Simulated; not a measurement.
The numbers below are computed, except where a source is named.
Question: The table gives one normalised radial function P(r) = r R(r) of Og in [Rn] 5f14 6d10 7s2 7p6 (r in bohr). Code: a radial shooting solver on a logarithmic mesh with Libxc functionals. Model: scalar-relativistic Kohn-Sham, B86b exchange with PBE correlation, spin-unpolarised, spherical densities, finite nucleus; Fermi nuclear charge, rms radius 6.14 fm (estimated from 0.836 A^(1/3) + 0.57 fm).

r              P
0.001757   0.2261
0.002839   0.2286
0.004552   0.1846
0.007298   0.0673
0.0117    -0.1243
0.01876   -0.2991
0.03007   -0.2307
0.04821    0.2011
0.07791    0.4036
0.1249    -0.3262
0.2002    -0.3510
0.321      0.8082
0.5147    -0.3822
0.8251    -1.3600
1.323     -0.4313
2.138     -0.0237
3.427     -0.0002
5.495     0.0000
8.809     0.0000

Which n and l does it have? It may be an empty orbital.

Answer: n = 6, l = 0: the number of nodes gives n - l - 1 = 5, the rise at small r (about r^(l+1), flatter next to the nucleus through relativity) gives l, and the extent must fit the shell. The curve is that of 6s. 6s: eigenvalue -221.73 eV, 5 radial nodes at r = 0.00876, 0.0399, 0.105, 0.229, 0.471 bohr, <r> = 0.803 bohr, 90 % of the charge inside 1.12 bohr.

The run behind this took 0.21 s on one thread (processor not recorded).
